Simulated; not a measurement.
All-electron atom: Sb IV in [Kr] 4d8 5s2 5p2 (not the ground configuration). Method: Dirac Kohn-Sham, XLYP, spin-unpolarised, spherical densities, point nucleus; open shells fill j = l - 1/2 first; computed with a radial shooting solver on a logarithmic mesh with Libxc functionals.

Unscreened Slater integrals over Kohn-Sham orbitals (cm^-1). Large and small components are both included. Empty in this configuration: 5p3/2.

| integral | value |
|---|---|
| F0(5p1/2,5p1/2) | 91462 |
| F0(5p1/2,5s1/2) | 96711 |
| G1(5p1/2,5s1/2) | 65774 |
| F0(5p1/2,4d5/2) | 112970 |
| G3(5p1/2,4d5/2) | 10765 |
| F0(5p1/2,4d3/2) | 113130 |
| G1(5p1/2,4d3/2) | 11354 |
| F0(5p1/2,5p3/2) | 90036 |
| G2(5p1/2,5p3/2) | 48750 |
| F0(5s1/2,5s1/2) | 103300 |
| F0(5s1/2,4d5/2) | 125130 |
| G2(5s1/2,4d5/2) | 16697 |
| F0(5s1/2,4d3/2) | 125350 |
| G2(5s1/2,4d3/2) | 16223 |
| F0(5s1/2,5p3/2) | 94945 |
| G1(5s1/2,5p3/2) | 62994 |
| F0(4d5/2,4d5/2) | 201820 |
| F2(4d5/2,4d5/2) | 102390 |
| F4(4d5/2,4d5/2) | 67979 |
| F0(4d5/2,4d3/2) | 202900 |
| F2(4d5/2,4d3/2) | 102910 |
| G2(4d5/2,4d3/2) | 102820 |
| G4(4d5/2,4d3/2) | 68275 |
| F0(4d5/2,5p3/2) | 109970 |
| F2(4d5/2,5p3/2) | 32467 |
| G1(4d5/2,5p3/2) | 10386 |
| G3(4d5/2,5p3/2) | 9756.9 |
| F0(4d3/2,4d3/2) | 204010 |
| F2(4d3/2,4d3/2) | 103460 |
| F0(4d3/2,5p3/2) | 110130 |
| F2(4d3/2,5p3/2) | 32142 |
| G1(4d3/2,5p3/2) | 10092 |
| G3(4d3/2,5p3/2) | 9538.6 |
| F0(5p3/2,5p3/2) | 88699 |
| F2(5p3/2,5p3/2) | 48206 |

Cost: the calculation behind this took 0.22 s on one thread (processor not recorded).
